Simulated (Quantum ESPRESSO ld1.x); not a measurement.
Species: the uranium ion U55+. Configuration: [Kr] 4d1 (the NIST ground configuration). All-electron calculation, scalar-relativistic Kohn-Sham, LDA (Slater exchange, Perdew-Zunger correlation), spin-polarised, spherical densities, point nucleus; open shells are filled with parallel spins first. Program: ld1.x of Quantum ESPRESSO 7.5.

Normalised radial functions P(r) = r R(r), r in bohr:

r,4p up,4d up,4d down
0.00201,0.0385,0.0005,0.0005
0.002881,0.0678,0.0012,0.0012
0.004129,0.1181,0.0030,0.0030
0.005871,0.1994,0.0076,0.0076
0.008415,0.3303,0.0192,0.0192
0.01196,0.5147,0.0466,0.0466
0.01715,0.7462,0.1109,0.1109
0.02438,0.9390,0.2443,0.2443
0.03495,0.9215,0.5005,0.5005
0.0501,0.4440,0.8938,0.8937
0.07123,-0.4976,1.2791,1.2790
0.1021,-1.3183,1.2582,1.2579
0.1452,-0.8643,0.3453,0.3447
0.2081,0.9866,-1.2608,-1.2614
0.2959,2.1576,-2.0927,-2.0921
0.4241,1.3658,-1.3431,-1.3433
0.6079,0.2905,-0.3233,-0.3240
0.8643,0.0169,-0.0233,-0.0234

4p up: eigenvalue -3578.5 eV, 2 radial nodes at r = 0.0600, 0.175 bohr, <r> = 0.306 bohr, 90 % of the charge inside 0.436 bohr. 4d up: eigenvalue -3237.6 eV, 1 radial node at r = 0.158 bohr, <r> = 0.303 bohr, 90 % of the charge inside 0.440 bohr. 4d down (empty): eigenvalue -3233.7 eV, 1 radial node at r = 0.158 bohr, <r> = 0.303 bohr, 90 % of the charge inside 0.440 bohr.

The run behind this took 0.75 s on one thread (processor not recorded).
